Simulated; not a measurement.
Ionisation ladder of lead, from Pb to Pb21+. Each ion is in the ground configuration listed by NIST, and IE = E(next ion) - E(this ion). All-electron calculation, scalar-relativistic Kohn-Sham, PBEsol, spin-polarised, spherical densities, finite nucleus; open shells are filled with parallel spins first (spin-orbit coupling, left out, can overturn this in heavy ions); Fermi nuclear charge, rms radius 5.5012 fm. Program: a radial shooting solver on a logarithmic mesh with Libxc functionals.

| species | configuration | E (hartree) | IE, Delta-SCF (eV) | -e(HOMO) (eV) | HOMO | IE, NIST (eV) | kind | error (eV) |
|---|---|---|---|---|---|---|---|---|
| Pb | [Hg] 6p2 | -20870.5020 | 7.028 | 3.966 | 6p up | 7.417 | exp. | -0.389 |
| Pb+ | [Hg] 6p1 | -20870.2437 | 13.658 | 10.243 | 6p up | 15.032 | exp. | -1.374 |
| Pb2+ | [Hg] | -20869.7418 | 32.188 | 27.509 | 6s | 31.937 | exp. | +0.250 |
| Pb3+ | [Xe] 4f14 5d10 6s1 | -20868.5589 | 42.975 | 38.034 | 6s up | 42.333 | exp. | +0.643 |
| Pb4+ | [Xe] 4f14 5d10 | -20866.9796 | 69.606 | 61.691 | 5d | 68.8 | semi-emp. | +0.806 |
| Pb5+ | [Xe] 4f14 5d9 | -20864.4216 | 85.970 | 77.699 | 5d down | 83 | theory | +3.070 |
| Pb6+ | [Xe] 4f14 5d8 | -20861.2623 | 103.00 | 94.417 | 5d down | 100 | theory | +2.9 |
| Pb7+ | [Xe] 4f14 5d7 | -20857.4773 | 120.59 | 111.75 | 5d down | 120 | theory | +0.6 |
| Pb8+ | [Xe] 4f14 5d6 | -20853.0456 | 138.67 | 129.61 | 5d down | 138 | theory | +0.7 |
| Pb9+ | [Xe] 4f14 5d5 | -20847.9498 | 162.92 | 153.27 | 5d up | 158 | theory | +4.9 |
| Pb10+ | [Xe] 4f14 5d4 | -20841.9624 | 182.69 | 172.81 | 5d up | 182 | theory | +0.7 |
| Pb11+ | [Xe] 4f14 5d3 | -20835.2485 | 202.91 | 192.82 | 5d up | 203 | theory | -0.1 |
| Pb12+ | [Xe] 4f14 5d2 | -20827.7919 | 223.51 | 213.24 | 5d up | 224 | theory | -0.5 |
| Pb13+ | [Xe] 4f14 5d1 | -20819.5782 | 244.43 | 234.03 | 5d up | 245 | semi-emp. | -0.7 |
| Pb14+ | [Xe] 4f14 | -20810.5956 | 345.29 | 333.42 | 5p | 338 | semi-emp. | +7.2 |
| Pb15+ | [Kr] 4d10 4f14 5s2 5p5 | -20797.9064 | 369.56 | 357.65 | 5p down | 374 | theory | -4.4 |
| Pb16+ | [Kr] 4d10 4f14 5s2 5p4 | -20784.3253 | 393.83 | 381.96 | 5p down | 401 | theory | -7.2 |
| Pb17+ | [Kr] 4d10 4f14 5s2 5p3 | -20769.8524 | 424.57 | 412.16 | 5p up | 427 | theory | -2.4 |
| Pb18+ | [Kr] 4d10 4f14 5s2 5p2 | -20754.2497 | 449.98 | 437.56 | 5p up | 478 | theory | -28.0 |
| Pb19+ | [Kr] 4d10 4f14 5s2 5p1 | -20737.7131 | 475.34 | 462.98 | 5p up | 507 | theory | -31.7 |
| Pb20+ | [Kr] 4d10 4f14 5s2 | -20720.2448 | 607.04 | 559.37 | 5s | 570 | theory | +37.0 |
| Pb21+ | [Kr] 4d10 4f13 5s2 | -20697.9367 | 606.90 | 593.29 | 5s down | 610 | theory | -3.1 |

Reference values: NIST Atomic Spectra Database (exp. = measured, semi-emp. = semi-empirical, theory = theoretical value adopted there). Errors are taken from the NIST values before rounding. The ionisation energy per charge of the ion left behind rises most, in proportion, at Pb2+ ([Hg]), from 6.829 to 10.729 eV. Against the entries that are not theoretical the mean signed error is -1.3 % and the largest -9.1 %. Open shells are spherical and high-spin; term and fine-structure splittings are not resolved. Spin-orbit splitting is averaged out at the scalar-relativistic level. Where the value falls from one ion to the next, the NIST configurations are not the lowest of this model.

Timing: 23 timed runs behind this took 0.24 to 0.33 s of wall time each (median 0.28 s), on one thread (processor not recorded).
